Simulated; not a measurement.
The numbers below are computed, except where a source is named.
Species: U0.5+. Configuration: [He] 2s2 2p(1/2: 2, 3/2: 3.5) 3s2 3p6 3d10 4s2 4p6 4d10 4f14 5s2 5p6 5d10 5f3 6s2 6p6 6d1 7s2 (fractional occupations, a model configuration). Level of theory: Dirac Kohn-Sham, PBEsol, spin-unpolarised, spherical densities, point nucleus; open shells fill j = l - 1/2 first (a radial shooting solver on a logarithmic mesh with Libxc functionals).

Unscreened Slater integrals over Kohn-Sham orbitals (cm^-1). Large and small components are both included. Empty in this configuration: 5f7/2.

integral          value
F0(6d3/2,6d3/2)   69986
F2(6d3/2,6d3/2)   36358
F0(6d3/2,7s1/2)   58325
G2(6d3/2,7s1/2)   21480
F0(6d3/2,5f5/2)   86726
F2(6d3/2,5f5/2)   29360
G1(6d3/2,5f5/2)   19016
G3(6d3/2,5f5/2)   13711
F0(6d3/2,6p3/2)   82366
F2(6d3/2,6p3/2)   38933
G1(6d3/2,6p3/2)   43756
G3(6d3/2,6p3/2)   27180
F0(6d3/2,5f7/2)   86310
F2(6d3/2,5f7/2)   29912
G3(6d3/2,5f7/2)   14460
G5(6d3/2,5f7/2)   10690
F0(7s1/2,7s1/2)   52377
F0(7s1/2,5f5/2)   65790
G3(7s1/2,5f5/2)  4400.0
F0(7s1/2,6p3/2)   63746
G1(7s1/2,6p3/2)  7357.7
F0(7s1/2,5f7/2)   65602
G3(7s1/2,5f7/2)  4693.1
F0(5f5/2,5f5/2)  145860
F2(5f5/2,5f5/2)   71538
F4(5f5/2,5f5/2)   46296
F0(5f5/2,6p3/2)  118950
F2(5f5/2,6p3/2)   53265
G2(5f5/2,6p3/2)   36334
G4(5f5/2,6p3/2)   26602
F0(5f5/2,5f7/2)  143830
F2(5f5/2,5f7/2)   70409
F4(5f5/2,5f7/2)   45521
G2(5f5/2,5f7/2)   70333
G4(5f5/2,5f7/2)   45482
G6(5f5/2,5f7/2)   33219
F0(6p3/2,6p3/2)  106600
F2(6p3/2,6p3/2)   58188
F0(6p3/2,5f7/2)  117920
F2(6p3/2,5f7/2)   53462
G2(6p3/2,5f7/2)   37407
G4(6p3/2,5f7/2)   27233
F0(5f7/2,5f7/2)  141870
F2(5f7/2,5f7/2)   69367
F4(5f7/2,5f7/2)   44815
F6(5f7/2,5f7/2)   32719

The calculation behind this took 0.22 s of wall time on one thread (processor not recorded).
